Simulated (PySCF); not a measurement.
Core-level binding energies of Cu(SMe2)Cl

Cu(SMe2)Cl, C2H6ClCuS (singlet state).
Geometry (PBE0-D3(BJ)/def2-SVP, Å), atoms numbered from 1 in this order:
```
atom  x, y, z in Å
Cu1    0.9483   -0.2879   -1.9239
S2     0.8446   -0.2811    0.2691
C3    -0.6184   -1.2767    0.6443
C4     0.2362    1.3752    0.6676
H5    -1.4848   -0.9425    0.0583
H6    -0.8343   -1.2220    1.7208
H7    -0.3745   -2.3130    0.3758
H8    -0.6609    1.6174    0.0821
H9     0.0231    1.4411    1.7441
H10    1.0385    2.0796    0.4123
Cl11   0.9802   -0.2756   -4.0198
```

Theory: PySCF, delta-SCF UKS SCAN, pcX-2 on the ionised atom (unc-x2c-TZVPall on a metal), pcseg-1 elsewhere, spin-free X2C. Binding energies are ΔSCF values: E(core-ionised, relaxed orbitals) − E(ground state) at a fixed geometry, referred to the vacuum level.

Problem. Give the core binding energies atom by atom.

Solution. 
```
atom(s)                  environment     level  binding energy (eV)  2p1/2 (eV)  count
   Cl11        chlorine bonded to Cu  Cl 2p3/2               203.53      205.18      1
  C3/C4   carbon bonded to S and 3 H      C 1s               292.14           –      2
    Cu1    copper bonded to Cl and S  Cu 2p3/2               938.19      958.85      1
     S2  sulfur bonded to 2 C and Cu      S 1s              2478.81           –      1
   Cl11        chlorine bonded to Cu     Cl 1s              2826.17           –      1
```

Problem. Give the binding energy of Cl 2p3/2 of Cl11 in hartree and in kJ/mol.

Solution. 203.53 eV = 7.4796 Eh = 19638 kJ/mol.

Problem. Which effective nuclear charge Zeff reproduces each element's mean 1s value in the hydrogen-like formula E = 13.606 eV × Zeff²?

Solution. C (Z = 6): mean 292.1 eV, Zeff = 4.63, Z − Zeff = 1.37; S (Z = 16): mean 2478.8 eV, Zeff = 13.50, Z − Zeff = 2.50; Cl (Z = 17): mean 2826.2 eV, Zeff = 14.41, Z − Zeff = 2.59. Means run over the listed sites, weighted by atom count.

The first atom of each set that the bonding makes equivalent was ionised and stands for the set. Not every level is listed. The 2p values aren't plain energy differences: one relaxed spin-free 2p hole is combined with a matrix within the shell (ground-state 2p orbital-energy differences and spin–orbit coupling). 2p3/2, the mean of its two sublevels, lies a third of the splitting below the shell's mean and 2p1/2 two thirds above it; the statistical areas are 2:1. 2p1/2 minus 2p3/2 (ligand field included): Cu 20.66 eV, Cl 1.65 eV. Satellites of the metal's 2p lines aren't described. Isolated species at its PBE0-D3(BJ)/def2-SVP geometry, gas phase. Metal 2p energies of this one-determinant scheme are less reliable than its 1s energies.

Timing: the PySCF run behind this (11 atoms in its input) needed 36 s of wall time on one thread of Arm Neoverse V2, with a peak memory of 0.57 GiB. The host was shared with other jobs, which can slow a run.
